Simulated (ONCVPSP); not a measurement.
**Scattering properties, ONCV potential for lawrencium (Lr)**

| Property | Result |
| --- | --- |
| Element | lawrencium |
| Generator | ONCVPSP 4.0.1 |
| Type | optimised norm-conserving Vanderbilt (ONCV) |
| Functional | LDA (Perdew-Wang 92) |
| Relativity | scalar-relativistic |
| Frozen core | [Xe] 4f14 5d10 |
| Valence charge | 25 |
| Reference configuration | 5f14 6s2 6p6 7s1 (charge +2) |
| Partial waves | 6s+7s: rc 1.85 bohr, ncon 4, nbas 7, qcut 5.3 1/bohr, 3 projectors, debl 3 Ha; 6p: rc 1.50 bohr, ncon 5, nbas 8, qcut 5.1 1/bohr, 2 projectors, debl 1.3 Ha; d scattering state at 0.18 Ha: rc 1.90 bohr, ncon 4, nbas 7, qcut 4.4 1/bohr, 1 projector; 5f: rc 1.25 bohr, ncon 4, nbas 8, qcut 15.9 1/bohr, 3 projectors, debl 1.9 Ha |
| Local potential | polynomial inside 1.10 bohr (lpopt 5, dvloc0 0 Ha) |
| Core correction | none |

In the p channel the program set the typed energies aside and used -1.710, 0.250 Ha. In the d channel the program set the typed energies aside and used 0.050 Ha.

The phase is arctan(r·R′/R) of the radial function R(r), unwrapped; energies in Ha, scanned from -5 to 5 Ha. A pole is an energy at which the radial function vanishes at the test radius. The pseudo phase is shifted by a multiple of π to meet the all-electron one at the reference energy, and phase errors are pseudo minus all-electron; the curves can meet again beyond the range given. Levels narrower than the energy grid can be missing from the lists of poles.

For each channel, where are the poles, and over which energies does the pseudopotential scatter like the atom?

```tsv
channel	radius (bohr)	reference energy (Ha)	poles, all-electron	poles, pseudo	unbroken range about the reference energy with phases within 0.05 rad	phase error 1 Ha above the reference energy (rad)
s	1.88	-0.69	-2.87	-2.87	the whole range	+0.000
p	1.53	-1.71	1.24	1.24, 2.29	below 2.2	-0.000
d	1.93	0.05	1.53	1.14, 2.31	-1.0 to 1.1	-0.034
f	1.27	-1.05	0.36	0.36	the whole range	-0.000
```

Note: no bound ghost flagged but for a GHOST(-) flag that falls on a real empty level of the atom; GHOST(+) flagged for s at 6.4 eV, d at 42.4 eV, p at 61.4 eV.

Phases in the d channel:

```csv
E (Ha),all-electron,pseudo
-4.96,1.345,1.341
-4.72,1.336,1.331
-4.48,1.325,1.321
-4.24,1.314,1.309
-4.00,1.300,1.295
-3.76,1.285,1.279
-3.52,1.267,1.261
-3.28,1.246,1.239
-3.04,1.221,1.213
-2.80,1.190,1.181
-2.56,1.151,1.140
-2.32,1.101,1.087
-2.08,1.032,1.014
-1.84,0.935,0.912
-1.60,0.790,0.758
-1.36,0.559,0.517
-1.12,0.197,0.146
-0.88,-0.277,-0.317
-0.64,-0.700,-0.720
-0.40,-0.983,-0.990
-0.16,-1.161,-1.162
0.08,-1.278,-1.278
0.32,-1.360,-1.361
0.56,-1.421,-1.426
0.80,-1.468,-1.482
1.04,-1.507,-1.539
1.28,-1.540,-1.635
1.52,-1.569,-3.678
1.76,-1.597,-4.591
2.00,-1.623,-4.665
2.24,-1.648,-4.704
2.48,-1.675,-4.733
2.72,-1.704,-4.758
2.96,-1.736,-4.782
3.20,-1.774,-4.806
3.44,-1.821,-4.831
3.68,-1.881,-4.859
3.92,-1.966,-4.891
4.16,-2.094,-4.929
4.40,-2.305,-4.978
4.64,-2.678,-5.042
4.88,-3.240,-5.136
```

The ONCVPSP run behind this took 5.6 s on one thread (processor not recorded).
